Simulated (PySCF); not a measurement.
Computed properties of C3H8OSi, SMILES OC1([SiH3])CC1

C3H8OSi, SMILES OC1([SiH3])CC1. Geometry optimised at B3LYP-D3(BJ)/def2-SVP. The structure was generated by enumeration, and PubChem lists no compound with its InChIKey, so it may never have been made. The values are those of a single conformer. All values are computed for the isolated molecule unless a solvent is named; none is compared with measurement here.

**Structure.** All 33 harmonic modes at B3LYP-D3(BJ)/def2-SVP (PySCF) are real, so it is a minimum. With heavy atoms numbered as in [OH:1][C:2]1([SiH3:3])[CH2:4][CH2:5]1, the shortest bond between them is O1–C2 at 1.413 Å and the longest C2–Si3 at 1.885 Å.

**Vibrations.** The strongest infrared lines (harmonic, unscaled, degenerate partners summed) lie at 934 cm⁻¹ (188 km/mol, H 86 %), 2206 cm⁻¹ (113 km/mol, H 97 %), 2230 cm⁻¹ (111 km/mol, H 96 %). The softest mode is at 156 cm⁻¹ and the zero-point energy is 62.8 kcal/mol.

**Electronic structure.** r2SCAN/def2-TZVP (PySCF) places the frontier levels at -6.22 and 0.20 eV, a gap of 6.42 eV, and gives a dipole moment of 1.26 D and a mean polarisability of 66.4 bohr³. PBE/def2-TZVP (PySCF) at the same geometry gives -5.96 and -0.29 eV, so its gap is 0.75 eV narrower. An orbital gap is neither the optical nor the fundamental gap.

**Excitations.** TDA-CAM-B3LYP/def2-SVPD (PySCF) has S1 at 6.61 eV (187 nm, f = 0.002, weak); the most intense of the 10 singlets computed lies at 8.46 eV (f = 0.13). T1 (TDA) is at 6.34 eV, 0.27 eV under S1. TDA-PBE/def2-SVPD (PySCF) puts S1 at 5.64 eV. No vertical singlet excitation falls in the visible range (under 3.1 eV).

**NMR.** GIAO shifts at PBE0/pcSseg-1 (PySCF) (non-relativistic, atoms alike by connectivity averaged): ¹³C from 17.1 to 44.5 ppm against TMS; ¹H from 0.7 to 4.2 ppm against TMS; ²⁹Si at -59.0 ppm against TMS.

**Solvation.** SMD-B3LYP/def2-SVP (PySCF) gives -2.6 kcal/mol in water, -3.4 kcal/mol in toluene, -3.9 kcal/mol in ethylethanoate (1 M in both phases, gas-phase geometry).
